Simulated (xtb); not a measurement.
Harmonic IR lines of one isomer of C$_{2}$H$_{8}$OSi, unscaled. These are xtb with GFN2-xTB values and carry that method's errors.

wavenumber (cm⁻¹): 279 (vw), 326 (m), 444 (w), 666 (m), 712 (m), 763 (w), 771 (w), 791 (s), 829 (m), 847 (s), 1055 (m), 1117 (w), 1274 (w), 1330 (m), 1374 (vw), 2173 (vs), 2254 (s), 2864 (m), 2980 (w), 3035 (w), 3050 (w)

**Question.** Say which structure gives these lines.
(A) `C[SiH](C)O`
(B) `OCC[SiH3]`
(C) `C[SiH2]CO`
(D) `C[C@@H](O)[SiH3]`

**Answer.** C, `C[SiH2]CO`
